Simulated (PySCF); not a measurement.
C2H2N3, SMILES C1=NC=N[N]1, multiplicity 2. Atoms are numbered in the order given.

```xyz
7

C      0.0000     1.0508     0.3286
N      0.0000     0.0000     1.1578
C      0.0000    -1.0508     0.3286
N      0.0000    -0.6184    -0.9472
N      0.0000     0.6184    -0.9472
H      0.0000     2.1016     0.6066
H      0.0000    -2.1016     0.6066
```
Charge 0, spin multiplicity 2.

Geometry optimised at PBE0-D3(BJ)/def2-SVP. The isomer is the one that the SMILES or the coordinates give; other isomers of the formula were not compared.

Two levels are set side by side: PBE/pcH-1 (PySCF) and PBE0/pcH-1 (PySCF). Contact hyperfine couplings, same geometry. Differences are taken from unrounded values.

```json
[
 {"quantity": "A(iso) of 13C, atom C1 (MHz)", "PBE0": "126.7"},
 {"quantity": "A(iso) of 14N, atom N2 (MHz)", "PBE0": "-2.5"},
 {"quantity": "A(iso) of 13C, atom C3 (MHz)", "PBE0": "126.7"},
 {"quantity": "A(iso) of 14N, atom N4 (MHz)", "PBE0": "184.3"},
 {"quantity": "A(iso) of 14N, atom N5 (MHz)", "PBE0": "184.3"},
 {"quantity": "A(iso) of 1H, atom H6 (MHz)", "PBE0": "-5.3"},
 {"quantity": "A(iso) of 1H, atom H7 (MHz)", "PBE0": "-5.3"}
]
```

**Question.** What does PBE give, and how far is it from PBE0? (The exact figures need the calculation; the answer reports its results.)

**Answer.** 
```csv
quantity,PBE,PBE minus PBE0
"A(iso) of 13C, atom C1 (MHz)",124.7,-2.0
"A(iso) of 14N, atom N2 (MHz)",-1.7,0.7
"A(iso) of 13C, atom C3 (MHz)",124.7,-2.0
"A(iso) of 14N, atom N4 (MHz)",179.8,-4.5
"A(iso) of 14N, atom N5 (MHz)",179.8,-4.5
"A(iso) of 1H, atom H6 (MHz)",-5.0,0.3
"A(iso) of 1H, atom H7 (MHz)",-5.0,0.3
```

Rough cost on one machine, each run with all the roots and properties that it gave: PBE0 against PBE about 4 times.
